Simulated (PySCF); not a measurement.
Stepwise substitution at one centre (Si CH3-C2H5). Gas-phase values, no solvent. One relaxed conformer stands for each flexible species; it need not be the lowest. Strings in code marks are SMILES.

All values below come from B3LYP-D3(BJ)/def2-TZVP // B3LYP-D3(BJ)/def2-SVP run with PySCF. All candidates: neutral, multiplicity 1. B3LYP has the VWN-RPA correlation part, as in Gaussian. Delta-SCF ions had no search for a lower state. Excitations are Tamm–Dancoff values on a coarser integration grid. The basis has no diffuse functions, so Rydberg states are missing or too high.

The vertical ionisation energy (Delta-SCF) is 9.42 eV. The T1 excitation (TDA) is 6.98 eV and the S1 excitation (TDA) is 7.13 eV.

### Question
Say which member has these values.
(A) `CC[Si](CC)(CC)CC`
(B) `CC[Si](C)(C)CC` (C–C–Si–C torsion 63°, C–Si–C–C torsion -57°)
(C) `CC[Si](C)(C)C` (C–C–Si–C torsion 60°)

### Answer
B, `CC[Si](C)(C)CC` (C–C–Si–C torsion 63°, C–Si–C–C torsion -57°). The others give `CC[Si](C)(C)C` (C–C–Si–C torsion 60°): 9.69 eV, 7.11 eV, 7.26 eV; `CC[Si](CC)(CC)CC`: 9.22 eV, 6.92 eV, 7.06 eV
